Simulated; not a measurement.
[W(C7H7)(CO)3]+ (C₁₀H₇O₃W⁺), relaxed as a singlet with RKS r2SCAN-D4/def2-SVP, starting from the GFN2-xTB geometry. Force threshold 0.03 eV/Å.

In the def2 sets W takes a core potential; there is no spin–orbit coupling.

Start:

Cartesian coordinates in Å:
```
W -0.577 0.398 -0.031
C 1.615 0.427 -0.966
C 1.750 0.725 0.391
C 1.183 0.041 1.504
C 0.408 -1.128 1.525
C -0.086 -1.855 0.419
C 0.169 -1.674 -0.963
C 0.894 -0.643 -1.573
H 2.135 1.088 -1.655
H 2.362 1.590 0.634
H 1.425 0.464 2.477
H 0.124 -1.500 2.506
H -0.705 -2.716 0.666
H -0.274 -2.409 -1.629
H 0.944 -0.677 -2.659
C -1.253 1.504 -1.553
O -1.610 2.117 -2.435
C -1.089 1.967 1.095
O -1.352 2.849 1.754
C -2.493 -0.120 0.183
O -3.569 -0.449 0.309
```

Q: Estimate the energy that the relaxation releases and the steps that it takes.

A: 16.8 kJ/mol, in 5 steps; 43 s on 4 threads of Arm Neoverse V2 on a shared host. No frequencies were taken in this run, so the end may be a saddle point.

Q: Does the start keep its bonding?

A: By distances, no bond broke or formed. The bond that changes most is W1–C16, from 2.00 to 2.04 Å (atoms count from 1).

Q: Predict the relaxed structure.

A: 
```xyz
21

W    -0.5314    0.3678   -0.0298
C     1.6476    0.4136   -0.9719
C     1.7833    0.7150    0.3964
C     1.2121    0.0262    1.5123
C     0.4295   -1.1508    1.5370
C    -0.0639   -1.8802    0.4218
C     0.1908   -1.7007   -0.9687
C     0.9227   -0.6614   -1.5800
H     2.0836    1.1390   -1.6654
H     2.3114    1.6434    0.6327
H     1.3636    0.5088    2.4832
H     0.0579   -1.4622    2.5171
H    -0.7715   -2.6797    0.6648
H    -0.3398   -2.3782   -1.6435
H     0.8831   -0.6369   -2.6736
C    -1.2070    1.4881   -1.5934
O    -1.5777    2.1127   -2.4777
C    -1.0368    1.9626    1.1321
O    -1.3119    2.8567    1.7917
C    -2.4767   -0.1820    0.1936
O    -3.5688   -0.5019    0.3213
```
Bond lengths: 10 × C–W 2.03 to 2.38 Å; 7 × C–C 1.41 to 1.43 Å; 3 × C–O 1.14 to 1.15 Å; 7 × C–H 1.09 Å.
